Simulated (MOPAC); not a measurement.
Input for MOPAC: PM3 on H6InN (SMILES N.[InH3]), a point of a bond scan (R = 2.028 Å).

```
PM3 1SCF PRECISE CHARGE=0 THREADS=1
H6InN

In    -0.31955275 1    -0.04954558 1     0.23611155 1
H      0.53990226 1    -0.80253551 1     1.55008233 1
H     -0.72353603 1     1.64023886 1     0.35273930 1
H     -1.21100691 1    -1.05393768 1    -0.87234772 1
N      1.61916781 1     0.25104651 1    -1.19637280 1
H      1.09283307 1     1.13999307 1    -2.94188644 1
H      2.04781425 1    -0.64205645 1    -1.41350722 1
H      2.31473594 1     0.83317866 1    -0.74269321 1
```

Output:

```
*******************************************************************************
 **                                                                           **
 **                              MOPAC v23.2.5                                **
 **                                                                           **
 *******************************************************************************
 ** MOPAC's Digital Object Identifier: https://doi.org/10.5281/zenodo.6511958 **
 **                                                                           **
 ** Please cite the open-source release paper for use of this MOPAC version:  **
 ** J. E. Moussa and J. J. P. Stewart (2026)                                  **
 ** MOPAC: An open-source semiempirical molecular orbital program             **
 ** J. Open Source Softw., 11(119), 8025, https://doi.org/10.21105/joss.08025 **
 *******************************************************************************

                              PM3 CALCULATION RESULTS

 *******************************************************************************
 *  PM3        - The PM3 Hamiltonian to be used
 *
 *
 *
 *                 CHARGE ON SYSTEM = 0
 *
 *
 *
 *  PRECISE    - TIGHTER CRITERIA TO BE USED
 *  1SCF       - DO 1 SCF AND THEN STOP
 *  THREADS=1  - MULTI-THREADING NOT USED
 *  T=         - A TIME OF 172800.0 SECONDS REQUESTED
 *  DUMP=N     - RESTART FILE WRITTEN EVERY 7200.0 SECONDS REQUESTED
 *******************************************************************************
PM3 1SCF PRECISE CHARGE=0 THREADS=1
 H6InN

   ATOM   CHEMICAL          X               Y               Z
  NUMBER   SYMBOL      (ANGSTROMS)     (ANGSTROMS)     (ANGSTROMS)

     1      In         -0.31955275  *  -0.04954558  *   0.23611155  *
     2       H          0.53990226  *  -0.80253551  *   1.55008233  *
     3       H         -0.72353603  *   1.64023886  *   0.35273930  *
     4       H         -1.21100691  *  -1.05393768  *  -0.87234772  *
     5       N          1.61916781  *   0.25104651  *  -1.19637280  *
     6       H          1.09283307  *   1.13999307  *  -2.94188644  *
     7       H          2.04781425  *  -0.64205645  *  -1.41350722  *
     8       H          2.31473594  *   0.83317866  *  -0.74269321  *



          CARTESIAN COORDINATES

    NO.       ATOM           X           Y           Z

     1        In         -0.3196     -0.0495      0.2361
     2         H          0.5399     -0.8025      1.5501
     3         H         -0.7235      1.6402      0.3527
     4         H         -1.2110     -1.0539     -0.8723
     5         N          1.6192      0.2510     -1.1964
     6         H          1.0928      1.1400     -2.9419
     7         H          2.0478     -0.6421     -1.4135
     8         H          2.3147      0.8332     -0.7427

  H: (PM3): J. J. P. STEWART, J. COMP. CHEM. 10, 209 (1989).
  N: (PM3): J. J. P. STEWART, J. COMP. CHEM. 10, 209 (1989).
 In: (PM3): J. J. P. STEWART, J. COMP. CHEM. 12, 320-341 (1991).

           Empirical Formula: H6 N In  =     8 atoms



      MOLECULAR POINT GROUP   :   Cs


      RHF CALCULATION, NO. OF DOUBLY OCCUPIED LEVELS = 7


 -------------------------------------------------------------------------------
 PM3 1SCF PRECISE CHARGE=0 THREADS=1
 H6InN



     1SCF WAS SPECIFIED, SO BFGS WAS NOT USED
     SCF FIELD WAS ACHIEVED


                              PM3 CALCULATION
                                                       MOPAC v23.2.5 Linux




          FINAL HEAT OF FORMATION =        112.72796 KCAL/MOL =     471.65378 KJ/MOL


          COSMO AREA              =        106.56 SQUARE ANGSTROMS
          COSMO VOLUME            =         87.01 CUBIC ANGSTROMS

          IONIZATION POTENTIAL    =         11.201950 EV
          HOMO LUMO ENERGIES (EV) =        -11.202 -3.326
          NO. OF FILLED LEVELS    =          7
          MOLECULAR WEIGHT        =        134.8741         POINT GROUP:  Cs

          MOLECULAR DIMENSIONS (Angstroms)

            Atom       Atom       Distance
            H     6    H     2     4.92513
            H     7    H     3     3.86842
            H     8    H     4     3.71362


          SCF CALCULATIONS        =          1





   ATOM   CHEMICAL          X               Y               Z
  NUMBER   SYMBOL      (ANGSTROMS)     (ANGSTROMS)     (ANGSTROMS)

     1      In         -0.31955275  *  -0.04954558  *   0.23611155  *
     2       H          0.53990226  *  -0.80253551  *   1.55008233  *
     3       H         -0.72353603  *   1.64023886  *   0.35273930  *
     4       H         -1.21100691  *  -1.05393768  *  -0.87234772  *
     5       N          1.61916781  *   0.25104651  *  -1.19637280  *
     6       H          1.09283307  *   1.13999307  *  -2.94188644  *
     7       H          2.04781425  *  -0.64205645  *  -1.41350722  *
     8       H          2.31473594  *   0.83317866  *  -0.74269321  *

                             CARTESIAN COORDINATES

   1   In       -0.319552750    -0.049545580     0.236111550
   2    H        0.539902260    -0.802535510     1.550082330
   3    H       -0.723536030     1.640238860     0.352739300
   4    H       -1.211006910    -1.053937680    -0.872347720
   5    N        1.619167810     0.251046510    -1.196372800
   6    H        1.092833070     1.139993070    -2.941886440
   7    H        2.047814250    -0.642056450    -1.413507220
   8    H        2.314735940     0.833178660    -0.742693210


           Empirical Formula: H6 N In  =     8 atoms



      MOLECULAR POINT GROUP   :   Cs


                  EIGENVALUES
 -28.78748 -17.45255 -15.81110 -13.54801 -12.03283 -11.46532 -11.20195  -3.32590
  -1.44019   1.59828   1.87150   2.00504   2.14643   3.02508


              NET ATOMIC CHARGES AND DIPOLE CONTRIBUTIONS

  ATOM NO.   TYPE          CHARGE      No. of ELECS.   s-Pop       p-Pop
    1         In          -0.561134        3.5611     1.10700     2.45413
    2          H           0.021878        0.9781     0.97812
    3          H           0.019034        0.9810     0.98097
    4          H           0.019034        0.9810     0.98097
    5          N           0.256241        4.7438     1.37256     3.37120
    6          H           0.173165        0.8268     0.82683
    7          H           0.035891        0.9641     0.96411
    8          H           0.035891        0.9641     0.96411
 DIPOLE           X         Y         Z       TOTAL
 POINT-CHG.     4.395     1.393    -4.812     6.664
 HYBRID         1.053    -0.079    -0.245     1.084
 SUM            5.448     1.314    -5.058     7.549


          ATOMIC ORBITAL ELECTRON POPULATIONS

     Atom    s        px        py        pz
    1 In   1.10700   0.67299   0.97538   0.80577
    2  H   0.97812
    3  H   0.98097
    4  H   0.98097
    5  N   1.37256   1.22050   1.03032   1.12038
    6  H   0.82683
    7  H   0.96411
    8  H   0.96411

 **********************
 *                    *
 * JOB ENDED NORMALLY *
 *                    *
 **********************




 == MOPAC DONE ==
```

The run finished.

Cost: around 0.04 core-seconds (rough).
